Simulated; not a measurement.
## Molecular dynamics of BCl$_{2}$FH$_{2}$O

input.yaml

```yaml
crystal:
  periodic: [false, false, false]
  atoms:
    - { symbol: B, position_ang: [0.061409, -0.3453, -0.09721] }
    - { symbol: F, position_ang: [0.019176, 0.108921, 1.494766] }
    - { symbol: Cl, position_ang: [1.564473, 0.274091, -0.807787] }
    - { symbol: Cl, position_ang: [-1.492654, 0.101441, -0.863398] }
    - { symbol: O, position_ang: [0.116866, -1.732842, 0.415466] }
    - { symbol: H, position_ang: [-0.65588, -2.254416, 0.168475] }
    - { symbol: H, position_ang: [0.02841, -1.005494, 1.46429] }
basis:
  gaussian: { orbitals: def2-SVPD }
hamiltonian:
  xc: pbe0
  dispersion: d4
md:
  timestep: 0.5
  n_steps: 200
  ensemble: nve
  temperature: 300.0
  initial_velocities: maxwell_boltzmann
  seed: 7916
```

Command:

```bash
$ dft run input.yaml --threads 4 --pin off --max-ram 5120MiB --backend cpu --events-out ev --progress --plain --runs-dir out
```

It starts at the highest image of a converged band, a first-order saddle point between two minima.

Output, in part (step lines, the closing report, with atoms numbered from 0):

```
md step     0: t =     0.00 fs  T =   300.0 K  F+E_penalty+E_count = -30496.29437333 eV  E_kin = 0.193890 eV  conserved = -30496.10048333 eV  (26 SCF iters)
[... lines left out ...]
Total energy: -30496.90849438 eV, -1120.7407156216 hartree
Atom 0 at     0.069823    -0.749703    -0.614318 Å, force     0.248438    -0.247904    -0.303409 eV/Å
Atom 1 at    -0.064651     0.838829     2.542308 Å, force     1.142805    -0.227020     0.551733 eV/Å
Atom 2 at     1.570612     0.182009    -0.851696 Å, force    -0.508571    -0.251257     0.326027 eV/Å
Atom 3 at    -1.497783     0.040790    -0.898156 Å, force     0.337679    -0.158534     0.083862 eV/Å
Atom 4 at     0.160209    -2.076356    -0.348097 Å, force    -0.390186     0.454737    -0.583119 eV/Å
Atom 5 at    -0.629372    -2.562067    -0.646064 Å, force     0.307195     0.235592     0.524253 eV/Å
Atom 6 at     0.768170     0.705661     2.966632 Å, force    -1.137361     0.194386    -0.599348 eV/Å
Dipole moment:     0.058557    -0.314545     0.154326 e Å
```

The steps, from the saved trajectory:

| time (fs) | T (K) | potential energy less start (eV) | conserved less start (meV/atom) |
| --- | --- | --- | --- |
| 0.0 | 300 | 0.000 | 0.00 |
| 3.0 | 241 | 0.039 | 0.02 |
| 6.0 | 161 | 0.090 | 0.04 |
| 9.0 | 167 | 0.086 | 0.03 |
| 12.0 | 207 | 0.060 | 0.01 |
| 15.0 | 253 | 0.031 | 0.01 |
| 18.0 | 266 | 0.022 | 0.03 |
| 21.0 | 315 | -0.010 | -0.01 |
| 24.0 | 355 | -0.035 | 0.06 |
| 27.0 | 451 | -0.098 | 0.02 |
| 30.0 | 543 | -0.157 | -0.04 |
| 33.0 | 594 | -0.190 | 0.03 |
| 36.0 | 681 | -0.246 | 0.05 |
| 39.0 | 793 | -0.319 | -0.06 |
| 42.0 | 839 | -0.348 | -0.04 |
| 45.0 | 855 | -0.359 | 0.06 |
| 48.0 | 952 | -0.421 | 0.03 |
| 51.0 | 1097 | -0.515 | -0.05 |
| 54.0 | 1168 | -0.561 | -0.02 |
| 57.0 | 1166 | -0.559 | 0.07 |
| 60.0 | 1190 | -0.575 | 0.02 |
| 63.0 | 1209 | -0.588 | -0.08 |
| 66.0 | 1148 | -0.549 | -0.05 |
| 69.0 | 1002 | -0.453 | 0.06 |
| 72.0 | 907 | -0.392 | 0.02 |
| 75.0 | 913 | -0.396 | -0.05 |
| 78.0 | 960 | -0.426 | 0.01 |
| 81.0 | 1021 | -0.465 | 0.08 |
| 84.0 | 1116 | -0.527 | 0.01 |
| 87.0 | 1234 | -0.604 | -0.08 |
| 90.0 | 1243 | -0.610 | -0.01 |
| 93.0 | 1216 | -0.591 | 0.06 |
| 96.0 | 1275 | -0.630 | -0.03 |
| 99.0 | 1286 | -0.638 | -0.08 |

All steps were run. The conserved energy stayed within 0.099 meV per atom of its start (net change -0.017 meV per atom), so the integration is sound. The kinetic energy rose, since the run started high on the potential surface and went downhill. It ends in pieces (BCl2HO + FH), so much of that is their flight and rotation, not heat. A run of 0.1 ps of so small a system gives no equilibrium averages. The orbitals stay closed-shell, which can raise the energy where a bond breaks towards radicals; this wasn't checked here.

Between its relaxed ends the band would form F2–H7 and break B1–F2, O5–H7. These pairs go: F2–H7 1.11 → 0.94 Å, B1–F2 1.66 → 3.54 Å, O5–H7 1.28 → 4.37 Å. In the last frame they stand as after the step (other bonds may differ from the relaxed reactants and products). It ends as BCl2HO + FH. Pairs count as bonded within 1.25 times the sum of covalent radii (0.12 Å more for H–H).

Last frame:

```xyz
7
Properties=species:S:1:pos:R:3
B 0.070 -0.750 -0.614
F -0.065 0.839 2.542
Cl 1.571 0.182 -0.852
Cl -1.498 0.041 -0.898
O 0.160 -2.076 -0.348
H -0.629 -2.562 -0.646
H 0.768 0.706 2.967
```

Run time: 6.7 min on 4 threads of Arm Neoverse V1 (shared host), peak memory 0.38 GiB.
